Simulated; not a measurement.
Reaction (formal exchange of groups at the Si–C bond): `C=C1CC1(F)[SiH3]` + `NBCF` → `NB([SiH3])CF` + `C=C1CC1F`

Gas-phase electronic energies from the program, PBE0-D4/def2-TZVP geometries. CCSD(T)/CBS adds triple-zeta CCSD(T) − MP2 to the extrapolated MP2 energy (def2 sets, frozen cores). DFT in def2-TZVPP. B3LYP here is the variant with VWN-RPA as its local correlation; programs differ in this. One conformer a species, not always the lowest.

`C=C1CC1(F)[SiH3]`:

Cartesian coordinates in Å:
```
C -0.848 0.087 2.005
C -0.003 -0.061 1.009
C 1.148 -0.741 0.424
C 0.483 0.446 -0.269
F 1.191 1.632 -0.240
Si -0.492 0.204 -1.855
H -1.578 0.890 2.003
H -0.834 -0.578 2.861
H 1.053 -1.725 -0.025
H 2.116 -0.537 0.874
H 0.420 0.287 -3.025
H -1.110 -1.145 -1.790
H -1.547 1.241 -1.974
```

`NBCF`:

Z-matrix (Å, degrees):
```
C
B 1 1.572
F 1 1.398 2 112.4
H 1 1.097 2 111.3 3 120.7
H 1 1.097 2 111.3 3 -120.7
N 2 1.382 1 119.5 3 0.0
H 2 1.199 1 120.1 3 180.0
H 6 1.004 2 124.1 1 180.0
H 6 1.008 2 121.3 1 -0.0
```

`NB([SiH3])CF`:

Cartesian coordinates in Å:
```
N -0.556 -1.388 -0.681
B -0.100 -0.263 -0.017
Si 0.469 1.385 -1.044
C -0.041 -0.315 1.558
F -0.478 -1.543 2.065
H -0.635 -1.466 -1.680
H -0.841 -2.213 -0.173
H -0.345 2.576 -0.667
H 0.318 1.180 -2.515
H 1.895 1.732 -0.780
H 0.980 -0.152 1.926
H -0.665 0.468 2.008
```

`C=C1CC1F`:

```xyz
10

C    -0.627   -1.032   -1.183
C    -0.111   -0.202   -0.303
C    -0.111    1.124    0.327
C     0.790    0.014    0.814
F     0.512   -0.564    2.019
H    -0.306   -2.067   -1.229
H    -1.392   -0.711   -1.881
H    -0.963    1.367    0.955
H     0.347    1.975   -0.170
H     1.861    0.095    0.652
```

```
             level  ΔE (kcal/mol)  difference from CCSD(T)/CBS
            PBE-D4            0.7                         -2.2
         r2SCAN-D4            2.1                         -0.8
            B2PLYP            3.0                          0.1
               PBE            0.3                         -2.6
              PBE0            0.6                         -2.3
             B3LYP            2.2                         -0.7
SCS-MP2/def2-TZVPP            4.0                          1.1
CCSD(T)/def2-TZVPP            2.4                         -0.5
     HF/def2-QZVPP            3.7                          0.8
    MP2/def2-QZVPP            4.4                          1.5
       CCSD(T)/CBS            2.9                            0
```

Largest T1 diagnostic among the species: 0.013.

CCSD(T)/CBS has its own doubt, a few kJ/mol and more with outer-core shells, so smaller differences from it don't rank the levels.

Wall times of runs on species here (9 to 13 atoms): PBE-D4/def2-TZVPP single point (4 runs), 2.2 to 4.1 s each on 2 to 4 threads; PBE0-D4/def2-TZVPP single point (4 runs), 2.7 to 3.8 s each on 2 to 4 threads; r2SCAN-D4/def2-TZVPP single point (4 runs), 4.4 to 7 s each on 2 to 4 threads; PBE0-D4/def2-TZVP relaxation (4 runs), 20 to 51 s each on 2 to 4 threads; CCSD(T)/def2-TZVPP single point (4 runs), 70 s to 14 min each on 2 to 4 threads; PBE0-D4/def2-TZVP vibrational analysis (2 runs), 1.7 to 4.7 min each on 2 threads. They ran on various Arm Neoverse and Intel Xeon processors. The hosts were shared, and the program was a development build.
